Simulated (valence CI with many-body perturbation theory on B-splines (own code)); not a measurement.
# Rn14+: calculated level list

Method: relativistic CI+MBPT: four valence electrons over a frozen Dirac-Fock core [Xe] 4f14, a basis of 7 s, 7 p, 8 d, 6 f, 4 g, 1 h functions for each j, with the one-electron correlation potential Σ1, the two-electron term Σ2, the three-electron term Σ3, Breit, model QED; selected CI, second order for the rest, scaled by the run's own slope (own B-spline code, finite nucleus).

No measured spectrum was set against this ion. As an estimate, terms of the open shell hold to 2 to 4 % of their energy, and close levels can change places. Only levels of the ground parity were solved; by the run's estimate the other parity begins above the list, which can be wrong where configurations are misplaced.

Levels 1 to 31 of 31, with energies above the lowest level, (5d3/2^4) J=0. "Leading %" is the weight of the configuration and term that name the level; weights of strongly mixed levels are sums over their largest components and can fall short, so below about 35 % the name and the second component can differ from the true leading terms, or belong to a minority configuration. In the jj column 3d3/2^4 stands for four electrons in 3d with j = 3/2. Lifetimes count E1, E2, E3, M1 and M2 decay at the calculated energies, and are blank where another channel may lead or the interval is too uncertain; long ones can be off by a factor of two.

| No. | Configuration | Term | J | E (eV) | Leading % | g | Lifetime | Leading jj |
| --- | --- | --- | --- | --- | --- | --- | --- | --- |
| 1 | 5d⁴ | ³P | 0 | 0.000 | 54 |  |  | 5d3/2^4 (95 %) |
| 2 | 5d⁴ | ⁵D | 1 | 4.056 | 68 | 1.499 | 975 μs | 5d3/2^3 5d5/2 (95 %) |
| 3 | 5d⁴ | ⁵D | 2 | 6.048 | 63 | 1.338 | 8.04 ms | 5d3/2^3 5d5/2 (73 %) |
| 4 | 5d⁴ | ³F | 4 | 6.408 | 30 | 1.114 |  | 5d3/2^3 5d5/2 (94 %) |
| 5 | 5d⁴ | ⁵D | 3 | 6.839 | 40 | 1.237 | 156 ms | 5d3/2^3 5d5/2 (78 %) |
| 6 | 5d⁴ | ⁵D | 0 | 9.947 | 59 |  | 237 μs | 5d3/2^2 5d5/2^2 (93 %) |
| 7 | 5d⁴ | ⁵D | 4 | 10.410 | 42 | 1.160 | 907 μs | 5d3/2^2 5d5/2^2 (92 %) |
| 8 | 5d⁴ | ³F | 2 | 10.570 | 31 | 1.099 | 419 μs | 5d3/2^2 5d5/2^2 (77 %) |
| 9 | 5d⁴ | ³G | 3 | 10.756 | 46 | 1.085 | 787 μs | 5d3/2^2 5d5/2^2 (78 %) |
| 10 | 5d⁴ | ³H | 5 | 11.622 | 69 | 1.083 | 1.48 ms | 5d3/2^2 5d5/2^2 (99 %) |
| 11 | 5d⁴ | ³P | 1 | 12.033 | 51 | 1.184 | 531 μs | 5d3/2^2 5d5/2^2 (89 %) |
| 12 | 5d⁴ | ³H | 6 | 12.265 | 54 | 1.089 | 696 ms | 5d3/2^2 5d5/2^2 (98 %) |
| 13 | 5d⁴ | ³G | 4 | 12.990 | 60 | 1.032 | 3.06 ms | 5d3/2^2 5d5/2^2 (96 %) |
| 14 | 5d⁴ | ³F | 3 | 13.039 | 43 | 1.124 | 924 μs | 5d3/2^2 5d5/2^2 (91 %) |
| 15 | 5d⁴ | ³D | 2 | 13.140 | 37 | 1.115 | 2.32 ms | 5d3/2^2 5d5/2^2 (93 %) |
| 16 | 5d⁴ | ³F | 2 | 15.302 | 42 | 1.016 | 345 μs | 5d3/2^2 5d5/2^2 (86 %) |
| 17 | 5d⁴ | ³F | 4 | 15.417 | 50 | 1.232 | 538 μs | 5d3/2^2 5d5/2^2 (51 %) |
| 18 | 5d⁴ | ³F | 3 | 16.705 | 47 | 1.143 | 250 μs | 5d3/2 5d5/2^3 (92 %) |
| 19 | 5d⁴ | ¹G | 4 | 17.152 | 37 | 1.106 | 397 μs | 5d3/2 5d5/2^3 (50 %) |
| 20 | 5d⁴ | ³D | 1 | 17.573 | 63 | 0.864 | 186 μs | 5d3/2 5d5/2^3 (92 %) |
| 21 | 5d⁴ | ³G | 5 | 17.651 | 69 | 1.148 | 542 μs | 5d3/2 5d5/2^3 (99 %) |
| 22 | 5d⁴ | ³P | 2 | 17.666 | 51 | 1.270 | 2.07 ms | 5d3/2^2 5d5/2^2 (76 %) |
| 23 | 5d⁴ | ¹I | 6 | 17.942 | 54 | 1.075 | 587 μs | 5d3/2 5d5/2^3 (98 %) |
| 24 | 5d⁴ | ³P | 0 | 18.858 | 54 |  | 378 μs | 5d3/2 5d5/2^3 (69 %) |
| 25 | 5d⁴ | ³F | 2 | 19.201 | 56 | 1.013 | 270 μs | 5d3/2 5d5/2^3 (77 %) |
| 26 | 5d⁴ | ¹F | 3 | 19.486 | 40 | 1.090 | 379 μs | 5d3/2 5d5/2^3 (95 %) |
| 27 | 5d⁴ | ³F | 3 | 21.790 | 68 | 1.064 | 468 μs | 5d3/2 5d5/2^3 (99 %) |
| 28 | 5d⁴ | ³P | 1 | 21.798 | 93 | 1.450 | 284 μs | 5d3/2 5d5/2^3 (96 %) |
| 29 | 5d⁴ | ¹S | 0 | 21.832 | 60 |  |  | 5d3/2^2 5d5/2^2 (56 %) |
| 30 | 5d⁴ | ¹G | 4 | 22.211 | 75 | 1.037 | 287 μs | 5d3/2 5d5/2^3 (89 %) |
| 31 | 5d⁴ | ¹D | 2 | 22.607 | 62 | 1.112 | 346 μs | 5d3/2 5d5/2^3 (62 %) |

The ionisation energy to 5d³ ⁴F3/2 of the next ion comes out as 294.4 eV (NIST: 293 ± 3 eV (theoretical)). All 31 levels together are meant to be complete up to 23.506 eV.

The run behind this took 77 s on one thread of Arm Neoverse V2. The host was shared with other jobs.
